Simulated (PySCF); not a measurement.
F6In2, singlet, geometry from GFN2-xTB (such geometries of metal compounds can be far from the true shape) (all electrons, no relativity); PBE0/STO-3G (PySCF).

The PySCF input:
```python
from pyscf import gto, scf, dft

mol = gto.M(
    atom='''
In    1.74099169   -0.01457952   -0.01075357
In   -1.74099169    0.01457952    0.01075357
F     0.01100929    1.31810804   -0.00467725
F     2.57153792    0.70450355    1.59715992
F     2.53945477   -0.74730434   -1.62872896
F    -0.01100929   -1.31810804    0.00467725
F    -2.55148641   -0.69320596    1.63384055
F    -2.55950628    0.73600675   -1.60227151
''',
    basis='sto-3g',
    verbose=5,
)

mf = dft.RKS(mol)
mf.xc = 'pbe0'
mf.grids.level = 1
mf.kernel()
mf.analyze()
```

**Question.** Write the output that PySCF gives for this input, abridged.

**Answer.** 
```
PySCF version 2.14.0

[INPUT] verbose = 5
[INPUT] max_memory = 4000
[INPUT] num. atoms = 8
[INPUT] num. electrons = 152
[INPUT] charge = 0
[INPUT] spin (= nelec alpha-beta = 2S) = 0
[INPUT] symmetry False subgroup None
[INPUT] Mole.unit = angstrom
[INPUT] Symbol           X                Y                Z      unit          X                Y                Z       unit  Magmom
[...]
[INPUT] ---------------- BASIS SET ----------------
[INPUT] l, kappa, [nprim/nctr], expnt,             c_1 c_2 ...
[INPUT] F
[...]
                                30.360812         0.53532814
                                8.2168207         0.44463454
[...]
                                1.5022812         0.39951283
                                0.4885885         0.70011547
[...]
                                1.5022812         0.60768372
                                0.4885885         0.39195739
[INPUT] In
[...]
                                939.5770707       0.5353281423
                                254.2862231       0.4446345422
[...]
                                105.1120716       0.3995128261
                                34.18570799       0.7001154689
[...]
                                17.07428044       0.2175436044
                                6.587788204       0.9166769611
[...]
                                1.965878882       0.0576109534
                                0.8653847237      1.115578745
[...]
                                0.3052530187      -0.1972567438
                                0.1348356264      1.375495512
[...]
                                105.1120716       0.6076837186
                                34.18570799       0.3919573931
[...]
                                17.07428044       0.5777664691
                                6.587788204       0.4846460366
[...]
                                1.965878882       0.5852047641
                                0.8653847237      0.543944204
[...]
                                0.3052530187      0.629032369
                                0.1348356264      0.6662832743
[...]
                                17.07428044       0.6555473627
                                6.587788204       0.286573259
[...]
                                1.965878882       0.6686785577
                                0.8653847237      0.3052468245

nuclear repulsion = 1646.03048412271
number of shells = 40
number of NR pGTOs = 252
number of NR cGTOs = 84
basis = sto-3g
ecp = {}

******** <class 'pyscf.dft.rks.RKS'> ********
method = RKS
initial guess = minao
damping factor = 0
level_shift factor = 0
DIIS = <class 'pyscf.scf.diis.CDIIS'>
diis_start_cycle = 1
diis_space = 8
diis_damp = 0
SCF conv_tol = 1e-09
SCF conv_tol_grad = None
SCF max_cycles = 50
direct_scf = True
direct_scf_tol = 1e-13
XC library pyscf.dft.libxc version 7.1.2
    S. Lehtola, C. Steigemann, M. J. T. Oliveira, and M. A. L. Marques,  SoftwareX 7, 1–5 (2018)
XC functionals = pbe0
    C. Adamo and V. Barone,  J. Chem. Phys. 110, 6158 (1999)
    M. Ernzerhof and G. E. Scuseria,  J. Chem. Phys. 110, 5029 (1999)
radial grids:
    Treutler-Ahlrichs [JCP 102, 346 (1995); DOI:10.1063/1.469408] (M4) radial grids

becke partition: Becke, JCP 88, 2547 (1988); DOI:10.1063/1.454033
pruning grids: <function nwchem_prune>
grids dens level: 1
symmetrized grids: False
atomic radii adjust function: <function treutler_atomic_radii_adjust>
small_rho_cutoff = 0
Set gradient conv threshold to 3.16228e-05
Initial guess from minao.
atom In rad-grids = 65, ang-grids = [ 50  50  50  50  50  50  50  50  50  50  50  50  50  50  50  50  50  50
  50  50  86  86  86  86  86  86  86  86  86  86  86 170 170 170 170 170
 170 170 170 194 194 194 194 194 194 194 194 194 194 194 194 194 194 194
 170 170 170 170 170 170 170 170 170 170 170]
atom F rad-grids = 40, ang-grids = [ 50  50  50  50  50  50  50  50  50  50  50  86  86  86  86  86 170 170
 170 170 194 194 194 194 194 194 194 194 194 194 170 170 170 170 170 170
 170 170 170 170]
tot_boxes 3094, boxes in each direction [15 11 12]
Padding 4 grids
tot grids = 47976
nelec by numeric integration = 148.9144370829824
E1 = -19662.74042974409  E2 = 6088.022941791248  Ecoul = 6457.970955995139  Exc = -369.94801420389126
init E= -11928.6870038301
cond(S) = 5.190372612374688
[...]
  mo_energy =
[-9.79194390e+02 -9.79194389e+02 -1.43737702e+02 -1.43737468e+02
 -1.36535570e+02 -1.36535567e+02 -1.36535555e+02 -1.36535541e+02
 -1.36535537e+02 -1.36535537e+02 -2.73271672e+01 -2.73263954e+01
 -2.53895497e+01 -2.53891440e+01 -2.52393483e+01 -2.52393201e+01
 -2.52391736e+01 -2.52391721e+01 -2.46474614e+01 -2.46471404e+01
 -2.46470356e+01 -2.46470214e+01 -2.46469918e+01 -2.46469803e+01
 -1.69691823e+01 -1.69691804e+01 -1.69691761e+01 -1.69691758e+01
 -1.69690211e+01 -1.69690193e+01 -1.69690131e+01 -1.69690117e+01
 -1.69689470e+01 -1.69689467e+01 -4.67347084e+00 -4.67325365e+00
 -3.60292675e+00 -3.60282661e+00 -3.60279394e+00 -3.60259435e+00
 -3.59901110e+00 -3.59899077e+00 -1.91246348e+00 -1.88996364e+00
 -1.77895808e+00 -1.77832916e+00 -1.77105136e+00 -1.77100884e+00
 -1.34551628e+00 -1.34278568e+00 -1.34188228e+00 -1.34129509e+00
 -1.34056689e+00 -1.33793804e+00 -1.33788213e+00 -1.33740085e+00
 -1.33734830e+00 -1.33708010e+00 -1.13783535e+00 -1.11034849e+00
 -1.08658537e+00 -1.05001041e+00 -1.03191506e+00 -1.03160177e+00
 -9.85750861e-01 -9.76309757e-01 -9.60785835e-01 -9.53618280e-01
 -9.21326472e-01 -9.16120501e-01 -9.11708329e-01 -9.10553918e-01
 -9.02754866e-01 -9.02731682e-01 -9.01722717e-01 -9.01707757e-01
 -6.95832938e-01 -6.31390159e-01 -5.67862728e-01 -5.38154584e-01
 -4.93601285e-01 -4.30909753e-01 -4.00345771e-01 -3.92742463e-01]
nelec by numeric integration = 152.00013625053168
E1 = -19868.852213373273  E2 = 6263.789811154936  Ecoul = 6640.989763179302  Exc = -377.19995202436627
cycle= 1 E= -11959.0319180956  delta_E= -30.3  |g|= 0.58  |ddm|= 3.71
[...]
  mo_energy =
[-9.77168269e+02 -9.77168268e+02 -1.41996805e+02 -1.41996568e+02
[...]
converged SCF energy = -11959.1978857105
Total Energy =                      -11959.197885710458650
[...]
5 F 2s           0.00001  -0.11578   0.11118   0.00004   0.00001
5 F 2px         -0.10356  -0.00199   0.00067  -0.21442  -0.25441
5 F 2py          0.00137  -0.23902   0.07111   0.00180   0.00174
5 F 2pz          0.09668   0.00083  -0.00025   0.00161  -0.10903
6 F 1s          -0.00004   0.00140   0.00015  -0.00171   0.00055
6 F 2s           0.02170  -0.06380  -0.00709   0.08094  -0.02766
6 F 2px          0.27735  -0.13014  -0.01588   0.08753  -0.04808
6 F 2py         -0.06019  -0.09863  -0.18024   0.11024  -0.16356
6 F 2pz          0.36498   0.22563  -0.05705  -0.25036  -0.00423
7 F 1s           0.00004   0.00140  -0.00015  -0.00171  -0.00055
7 F 2s          -0.02178  -0.06379   0.00701   0.08094   0.02765
7 F 2px         -0.27245  -0.13124   0.01206   0.08876   0.04528
7 F 2py         -0.05573   0.10083  -0.18037  -0.11187  -0.16433
7 F 2pz          0.36837  -0.22402  -0.05745   0.24924  -0.00481
               #81       #82       #83       #84
0 In 1s         -0.00003  -0.00013   0.00000   0.00000
0 In 2s          0.00018   0.00088  -0.00000  -0.00000
0 In 3s         -0.00059  -0.00280   0.00000   0.00000
0 In 4s         -0.00012   0.00181   0.00000   0.00000
0 In 5s         -0.04694  -0.14781   0.00000   0.00000
0 In 2px         0.00074  -0.00057  -0.00001  -0.00001
0 In 2py        -0.00001   0.00000  -0.00038  -0.00030
0 In 2pz        -0.00000   0.00000  -0.00046  -0.00053
0 In 3px        -0.00295   0.00413   0.00004   0.00003
0 In 3py         0.00002  -0.00003   0.00230   0.00174
0 In 3pz         0.00002  -0.00003   0.00268   0.00331
0 In 4px         0.01897  -0.01877  -0.00016  -0.00015
0 In 4py        -0.00016   0.00016  -0.01047  -0.00778
0 In 4pz        -0.00012   0.00011  -0.01162  -0.01423
0 In 5px        -0.58602   0.59624   0.00586   0.00562
0 In 5py         0.00489  -0.00496   0.37114   0.28507
0 In 5pz         0.00359  -0.00360   0.45307   0.53304
0 In 3dxy        0.00000  -0.00001  -0.00024  -0.00065
0 In 3dyz        0.00097  -0.00036   0.00002   0.00002
0 In 3dz^2       0.00123  -0.00120   0.00002   0.00002
0 In 3dxz        0.00002  -0.00002  -0.00173  -0.00173
0 In 3dx2-y2     0.00020   0.00061  -0.00001  -0.00002
0 In 4dxy       -0.00012   0.00038   0.00712   0.02030
0 In 4dyz       -0.03341   0.01155  -0.00050  -0.00059
0 In 4dz^2      -0.04395   0.03901  -0.00059  -0.00060
0 In 4dxz       -0.00072   0.00064   0.05481   0.05521
0 In 4dx2-y2    -0.00521  -0.01854   0.00046   0.00068
1 In 1s         -0.00003   0.00013  -0.00000  -0.00000
1 In 2s          0.00018  -0.00088   0.00000   0.00000
1 In 3s         -0.00059   0.00280  -0.00000  -0.00000
1 In 4s         -0.00012  -0.00181   0.00000  -0.00000
1 In 5s         -0.04691   0.14781  -0.00001  -0.00000
1 In 2px        -0.00074  -0.00057   0.00000   0.00000
1 In 2py         0.00001   0.00000   0.00038  -0.00029
1 In 2pz         0.00000   0.00000  -0.00047   0.00053
1 In 3px         0.00295   0.00413  -0.00000  -0.00001
1 In 3py        -0.00002  -0.00003  -0.00229   0.00170
1 In 3pz        -0.00002  -0.00003   0.00271  -0.00330
1 In 4px        -0.01897  -0.01877   0.00001   0.00003
1 In 4py         0.00016   0.00016   0.01044  -0.00762
1 In 4pz         0.00012   0.00012  -0.01178   0.01422
1 In 5px         0.58603   0.59622  -0.00026  -0.00101
1 In 5py        -0.00490  -0.00499  -0.36951   0.27931
1 In 5pz        -0.00364  -0.00372   0.45862  -0.53253
1 In 3dxy       -0.00001   0.00001  -0.00023   0.00064
1 In 3dyz       -0.00095  -0.00035  -0.00001   0.00001
1 In 3dz^2       0.00124   0.00120  -0.00002   0.00002
1 In 3dxz        0.00000   0.00001   0.00174  -0.00172
1 In 3dx2-y2     0.00020  -0.00060   0.00001   0.00000
1 In 4dxy        0.00029  -0.00024   0.00685  -0.01988
1 In 4dyz        0.03284   0.01121   0.00042  -0.00034
1 In 4dz^2      -0.04435  -0.03915   0.00059  -0.00058
1 In 4dxz       -0.00016  -0.00044  -0.05516   0.05505
1 In 4dx2-y2    -0.00543   0.01846  -0.00023   0.00001
2 F 1s           0.00252  -0.00000  -0.00000   0.00111
2 F 2s          -0.13140   0.00000   0.00015  -0.05725
2 F 2px          0.00211   0.29434  -0.16066  -0.00026
2 F 2py          0.25200  -0.00247   0.00090   0.02534
2 F 2pz         -0.00088  -0.00270  -0.10667  -0.00038
3 F 1s          -0.00113   0.00058   0.00222   0.00239
3 F 2s           0.05703  -0.03079  -0.10933  -0.11723
3 F 2px          0.05112  -0.07915   0.12866   0.13808
3 F 2py         -0.07060   0.04040   0.04055   0.06604
3 F 2pz         -0.15558   0.08916   0.16361   0.16605
4 F 1s          -0.00113   0.00058  -0.00222  -0.00239
4 F 2s           0.05702  -0.03076   0.10934   0.11724
4 F 2px          0.05425  -0.08096  -0.12591  -0.13486
4 F 2py          0.06971  -0.03904   0.04272   0.06837
4 F 2pz          0.15493  -0.08814   0.16521   0.16777
5 F 1s           0.00252  -0.00000   0.00000  -0.00111
5 F 2s          -0.13140  -0.00000  -0.00017   0.05725
5 F 2px         -0.00209   0.29436   0.15929   0.00062
5 F 2py         -0.25199  -0.00246  -0.00179   0.02533
5 F 2pz          0.00090  -0.00095  -0.10864  -0.00038
6 F 1s          -0.00113  -0.00058   0.00223  -0.00238
6 F 2s           0.05702   0.03078  -0.10998   0.11663
6 F 2px         -0.05307  -0.08027  -0.12736   0.13530
6 F 2py          0.06951   0.03977  -0.03977   0.06466
6 F 2pz         -0.15542  -0.08843   0.16639  -0.16729
7 F 1s          -0.00113  -0.00058  -0.00223   0.00238
7 F 2s           0.05701   0.03077   0.10998  -0.11664
7 F 2px         -0.05231  -0.07984   0.12872  -0.13625
7 F 2py         -0.06862  -0.03842  -0.04192   0.06695
7 F 2pz          0.15606   0.08941   0.16483  -0.16565
 ** Mulliken pop on meta-lowdin orthogonal AOs  **
 ** Mulliken pop  **
 ** Mulliken atomic charges  **
charge of    0In =      0.52137
charge of    1In =      0.52137
charge of    2F =     -0.16180
charge of    3F =     -0.17982
charge of    4F =     -0.17975
charge of    5F =     -0.16181
charge of    6F =     -0.17979
charge of    7F =     -0.17976
Dipole moment(X, Y, Z, Debye): -0.00018, -0.00023, -0.00052
```
